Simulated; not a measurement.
CH4FOSTa (`[CH3][Ta]([OH])([F])=[S]`). Charge 0, multiplicity 1. Ta: def2 effective core potential.

```xyz
9

C    -0.796   -0.141   -1.114
Ta    0.413   -0.342    0.638
O     1.490    1.197    0.699
F     1.374   -1.940    0.480
S    -0.992   -0.384    2.277
H    -1.466   -1.000   -1.217
H    -1.413    0.761   -1.072
H    -0.153   -0.086   -2.001
H     1.542    1.935    1.308
```

Q: List the harmonic frequencies (cm⁻¹, unscaled) at PBE0-D4/def2-TZVP. (Best estimate.)

A: the program gave: 133, 153, 159, 171, 180, 189, 404, 516, 543, 544, 567, 631, 682, 740, 1203, 1409, 1415, 3024, 3112, 3130, 3921.

Q: Is this a minimum?

A: Yes, all 21 modes are real.

Q: Give the ideal-gas thermochemistry at 298.15 K and 1 bar (rigid rotor, harmonic oscillator; point group C1, symmetry number 1).

A: Zero-point energy 136.5 kJ/mol; H(298) − E = 160.1 kJ/mol; entropy 375.8 J/(mol·K), of which translation 178.4, rotation 116.4, vibration 81.0; G(298) − E = 48.0 kJ/mol.

Q: And at 400, 500, 600, 800 and 1000 K?

A: 
```csv
T (K),H − E (kJ/mol),S (J/mol/K),G − E (kJ/mol)
400,173.0,412.9,7.8
500,186.9,443.8,-35.0
600,201.6,470.7,-80.8
800,233.1,515.8,-179.6
1000,266.4,553.0,-286.6
```

Q: Rotational constants (cm⁻¹)?

A: 0.09187, 0.06548, 0.06417.

Wall-clock times of runs on this molecule (9 atoms): PBE0-D4/def2-TZVP relaxation, 43 s; PBE0-D4/def2-TZVP vibrational analysis, 16 min. They ran on 2 threads (processor not recorded). The program was a development build.
